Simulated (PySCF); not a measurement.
**Finite-field polarisability of Ta²⁺ (tantalum, charge +2)**

[Xe] 4f14 5d3, high-spin 4F determinant. Computed with PySCF 2.14 in aug-cc-pVDZ-PP with ECP60MDF (5s5p4d2f, 54 functions), with scalar relativity through the core potential. Frozen: 5s2 5p6. Energy changes in a uniform field (μhartree):

```
axis  F (au)        HF       MP2      CCSD   CCSD(T)
   x  0.0039  -102.032  -103.454  -104.726  -104.767
   x  0.0078  -408.203  -413.894  -418.979  -419.142
   y  0.0039  -102.032  -103.454  -104.726  -104.767
   y  0.0078  -408.203  -413.894  -418.979  -419.142
   z  0.0039  -102.032  -103.454  -104.726  -104.767
   z  0.0078  -408.203  -413.894  -418.979  -419.142
```

**Question.** Derive α along x at CCSD(T) from the two fields.

**Answer.** With ΔE = −αF²/2 − γF⁴/24, α = −(16 ΔE(F) − ΔE(2F))/(6F²) = 13.78 bohr³.

**Question.** And the mean polarisability at each level?

**Answer.** HF 13.42, MP2 13.60, CCSD 13.77, CCSD(T) 13.78 bohr³.

Spin-orbit coupling, absent here, splits the open shell strongly.

A double-zeta set is small for polarisabilities.
